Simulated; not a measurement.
Input (B3LYP-D3(BJ)/def2-TZVP):

Input:
```yaml
crystal:
  periodic: [false, false, false]
  atoms:
    - {symbol: Ba, position_ang: [-0.05733737, -1.48833189, -0.54708248]}
    - {symbol: Cl, position_ang: [1.02660625, 1.02067504, -0.63437355]}
    - {symbol: Cl, position_ang: [-0.90173332, 0.44259359, 1.19593246]}
basis:
  gaussian:
    orbitals: def2-TZVP
hamiltonian:
  xc: b3lyp
  dispersion: d3bj
total_charge: 1
magnetization: {spin_polarized: true, initial_magnetization: 1}
relax: {f_tol: 0.002, max_steps: 150}
```

End of the output:

```
the calculation of the forces begins
reference -25737.06755340 eV, -945.8197873766 hartree; 22, 21 occupied and 92, 93 virtual orbitals, 813 factors
relax step   5: F+E_penalty+E_count = -25737.24269096 eV  Δ(F+E_penalty+E_count) = -2.416e-5 eV  max|allowed force component| = 1.137e-3 eV/Å  Δτ_max = 0.0016 Å  (41 SCF iters, accepted)
integrals: 0.04 GiB planned
813 factors; their error is unknown
mean field: 0.52 GiB planned
mean field evaluation 64: about -25737.0673 eV, gradient 3.4e-2 eV
mean field -25737.06730576 eV, -945.8197782759 hartree, gradient 2.6e-5 eV, S^2 0.754957; 3 other end points of the search recorded, 0 dependent functions left out
the calculation of the forces begins
reference -25737.06755340 eV, -945.8197873766 hartree; 22, 21 occupied and 92, 93 virtual orbitals, 813 factors
Total energy: -25737.24293861 eV, -945.8262326639 hartree
Atom 0 at    -0.060391    -1.543415    -0.567536 Å, force     0.000063     0.001137     0.000422 eV/Å
Atom 1 at     1.019843     1.045827    -0.616237 Å, force     0.000295    -0.000473    -0.000522 eV/Å
Atom 2 at    -0.891917     0.472524     1.198250 Å, force    -0.000359    -0.000664     0.000100 eV/Å
Dipole moment:    -0.099854    -1.848939    -0.689394 e Å
```
